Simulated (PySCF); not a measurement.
PySCF input file for Al2(mu-OH)2(Cl)4 (Al₂Cl₄H₂O₂), SMILES [Cl][Al]([OH])[Cl].[Cl][Al]([OH])[Cl] (of the two monomers; the molecule is their bridged dimer), neutral, multiplicity 1, PBE0/pcSseg-1. Coordinates come from a B3LYP-D3(BJ)/def2-SVP optimisation. A frequency run showed that this geometry is not a minimum. The isomer is the one that the SMILES or the coordinates give; other isomers of the formula were not compared. Other conformers were not sampled.

```python
import numpy as np
from pyscf import gto, scf, dft
from pyscf.prop.nmr import rks as nmr

mol = gto.M(
    atom='''
    Al    0.00000000    0.00000000    1.41301534
    Al    0.00000000   -0.00000000   -1.41301534
    O    -1.18589902    0.00000000    0.00000000
    H    -2.14896257    0.00000000    0.00000000
    Cl    0.00000000    1.80747269    2.48577197
    Cl    0.00000000   -1.80747268    2.48577199
    O     1.18589902    0.00000000    0.00000000
    H     2.14896257    0.00000000    0.00000000
    Cl    0.00000000    1.80747268   -2.48577199
    Cl    0.00000000   -1.80747269   -2.48577197
    ''',
    basis='pcSseg-1',
    charge=0,
    spin=0,
    max_memory=1600,
    verbose=3,
)
mf = dft.RKS(mol, xc='pbe0').density_fit(auxbasis='def2-universal-jkfit')
mf.grids.level = 3
mf.conv_tol = 1e-10
mf.max_cycle = 100
mf.kernel()
n = nmr.NMR(mf)
n.verbose = 2
n.max_cycle_cphf = 60
sigma = n.kernel()
print('atom   isotropic/ppm   span/ppm')
for i, s in enumerate(sigma):
    w = np.linalg.eigvalsh((s + s.T) / 2)
    print(f'{mol.atom_symbol(i):2s}{i + 1:3d} {w.mean():14.3f} {w[2] - w[0]:11.3f}')
```

It prints:

```
converged SCF energy = -2476.71325256677
atom   isotropic/ppm   span/ppm
Al  1        473.915     129.753
Al  2        473.915     129.753
O   3        279.347      36.088
H   4         28.632      23.377
Cl  5        968.346     171.058
Cl  6        968.346     171.058
O   7        279.347      36.088
H   8         28.632      23.377
Cl  9        968.346     171.058
Cl 10        968.346     171.058
```

The calculation finished and met its thresholds.
